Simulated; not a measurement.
ZnMe(iPr) (C₄H₁₀Zn). The state is a singlet with charge 0. Geometry PBE-D4/def2-SVP; atoms count from 1.

Cartesian coordinates in Å:
```
C -0.145 2.335 -1.994
C -0.397 -0.596 0.606
C 0.416 -0.302 1.874
C -0.005 -1.944 -0.017
Zn -0.269 0.877 -0.701
H -0.703 2.098 -2.924
H 0.909 2.536 -2.277
H -0.566 3.277 -1.582
H -1.474 -0.648 0.890
H 0.102 0.639 2.374
H 1.504 -0.211 1.661
H 0.312 -1.119 2.627
H -0.114 -2.781 0.713
H -0.627 -2.203 -0.900
H 1.056 -1.957 -0.350
```

Another isomer (singlet) lies 0.11 eV lower at PBE0-D4/def2-TZVP; other spin states weren't run for this one.

Q: Estimate the Mulliken populations from the PBE0/def2-TZVP orbitals of the program.

A: 
| atom | charge (e) | d electrons |
| --- | --- | --- |
| C1 | -0.61 | – |
| C2 | -0.08 | – |
| C3 | -0.42 | – |
| C4 | -0.42 | – |
| Zn5 | 0.34 | 9.99 |
| H6 | 0.13 | – |
| H7 | 0.13 | – |
| H8 | 0.13 | – |
| H9 | 0.08 | – |
| H10 | 0.12 | – |
| H11 | 0.12 | – |
| H12 | 0.11 | – |
| H13 | 0.11 | – |
| H14 | 0.12 | – |
| H15 | 0.12 | – |
Mulliken values depend strongly on the basis.

Q: And the Mayer bond orders between heavy atoms (over 0.3)?

A: C1–Zn5 0.91 (1.95 Å); C2–Zn5 0.81 (1.97 Å); C2–C3 1.02 (1.54 Å); C2–C4 1.02 (1.54 Å).
